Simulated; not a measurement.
Reactions of `CB[SiH2]O`.

Isolated molecules relaxed with PBE0-D4/def2-TZVP; ΔE leaves out vibrations. CBS: MP2 limit from def2 TZ/QZ plus the TZ coupled-cluster correction, frozen cores. This one scheme is used for every species. DFT in def2-TZVPP. B3LYP here is the variant with VWN-RPA as its local correlation; programs differ in this. For Ga, Ge outer-core shells are correlated without core-valence functions, which leaves a few kJ/mol of doubt a bond. Scalar relativity is left out up to krypton. Each species was taken in one conformer, which may not be the lowest.

```tsv
reaction	ωB97X-V (eV)	ωB97M-V (eV)	B2PLYP (eV)	B3LYP-D4 (eV)
`CB[SiH2]O` + CH₃SH → `CB[SiH2]SC` + H₂O	0.23	0.22	0.28	0.22
`CB[SiH2]O` + GeH₄ → `O[SiH2][BH][GeH3]` + CH₄	0.04	0.05	0.03	0.01
`CB[SiH2]O` → `BO[SiH2]C`	-1.70	-1.75	-1.77	-1.73
`CB[SiH2]O` + `NCS` → `CBSCN` + silanol	-1.43	-1.48	-1.51	-1.48
`CB[SiH2]O` + `[OH][GeH3]` → `O[SiH2][O][GeH3]` + `BC`	-1.57	-1.61	-1.63	-1.58
`CB[SiH2]O` + HCl → `CB[SiH2]Cl` + H₂O	-0.15	-0.15	-0.12	-0.13
`CB[SiH2]O` + NH₃ → `NB[SiH2]O` + CH₄	-1.50	-1.52	-1.56	-1.55
`CB[SiH2]O` + CH₃NH₂ → `CN[SiH2]O` + `BC`	-0.94	-0.99	-0.99	-0.95
`CB[SiH2]O` + `C[O][Ga]([OH])[OH]` → `C[O][Ga]([OH])[O]C` + `B[SiH2]O`	1.12	1.19	1.15	1.13
`CB[SiH2]O` + H₂ → `CB[SiH3]` + H₂O	0.61	0.62	0.62	0.63
```

Task: Give the CCSD(T)/CBS values in the same order. (Best estimate.)

Result: Computed: 0.16, -0.03, -1.72, -1.47, -1.61, -0.18, -1.50, -0.96, 1.18, 0.60 eV.

Largest T1 diagnostic: 0.014, for `C[O][Ga]([OH])[OH]`.

Wall-clock times of runs on species here (2 to 14 atoms): PBE0-D4/def2-TZVPP single point (25 runs), 0.05 to 4.8 s each on 2 to 4 threads, plus one NVIDIA H100 GPU for one of the runs; PBE0-D4/def2-TZVP vibrational analysis (22 runs), 0.15 s to 4.3 min each on 2 to 4 threads. They ran on various AMD EPYC, Arm Neoverse and Intel Xeon processors (where recorded). Some hosts and some GPUs were shared, and the program was a development build.
